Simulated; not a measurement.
The numbers below are computed, except where a source is named.
The francium ion Fr79+, configuration [He] 2s2 2p4. Code: a radial shooting solver on a logarithmic mesh with Libxc functionals. Model: scalar-relativistic Kohn-Sham, SCAN, spin-polarised, spherical densities, finite nucleus; open shells are filled with parallel spins first (spin-orbit coupling, left out, can overturn this in heavy ions); meta-GGA in the generalised Kohn-Sham scheme; Fermi nuclear charge, rms radius 5.6951 fm.

Unscreened Slater integrals over Kohn-Sham orbitals (cm^-1). They are taken over the spin-up orbitals.

F0(2p,2p): 3602500
F2(2p,2p): 1701000
F0(2p,2s): 3394800
G1(2p,2s): 1959300
F0(2p,1s): 4917800
G1(2p,1s): 949340
F0(2s,2s): 3269100
F0(2s,1s): 4664900
G0(2s,1s): 503360
F0(1s,1s): 1.4217e+07

Derived for the open shells (J is the average intra-shell exchange parameter used in DFT+U). 2p: J = F2/5 = 340200 cm^-1.

The calculation behind this took 0.09 s on one thread (processor not recorded).
